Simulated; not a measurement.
He+, configuration 1s1 (the NIST ground configuration).

Calculated with a radial shooting solver on a logarithmic mesh with Libxc functionals: Dirac Kohn-Sham, PBE, spin-unpolarised, spherical densities, finite nucleus; Gaussian nuclear charge, rms radius 1.6755 fm.

Energy parts (eV):
| part | energy |
|---|---|
| total | -51.760 |
| kinetic | 51.371 |
| electron-nucleus | -105.716 |
| Hartree | 16.359 |
| exchange-correlation | -13.774 |

Orbitals (lengths in bohr, moments of r in powers of bohr; <r^-3> diverges for s and p1/2; r(max) is where P^2 peaks; r(90%) holds 90 % of the orbital's charge):
orbital,occ.,eigenvalue (eV),<r^-3>,r(90%),r(max),<r>,small-component weight
1s1/2,1,-39.1299,-,1.41,0.5067,0.7841,5.03e-05

The highest occupied level is 1s1/2 at -39.130 eV. Summed over all electrons, <r^2> = 0.8306 bohr^2, which gives a Langevin (diamagnetic) susceptibility term of -0.658 x 10^-6 cm^3/mol. For comparison, the ionisation energy in NIST's Atomic Spectra Database is 54.418 eV (theoretical). In exact Kohn-Sham theory the highest level is minus the ionisation energy, but local and semilocal functionals leave it too shallow, through self-interaction and a potential that decays too fast; potentials with the right tail come closer. The electron density at the nucleus is 2.454 e/bohr^3. The density falls to 0.001 e/bohr^3 at r = 2.03 bohr.

Beside tabulated values, note that spin-unpolarised runs miss the spin-polarisation part of the exchange energy of open shells.

The run behind this needed 0.02 s of wall time on one thread (processor not recorded).
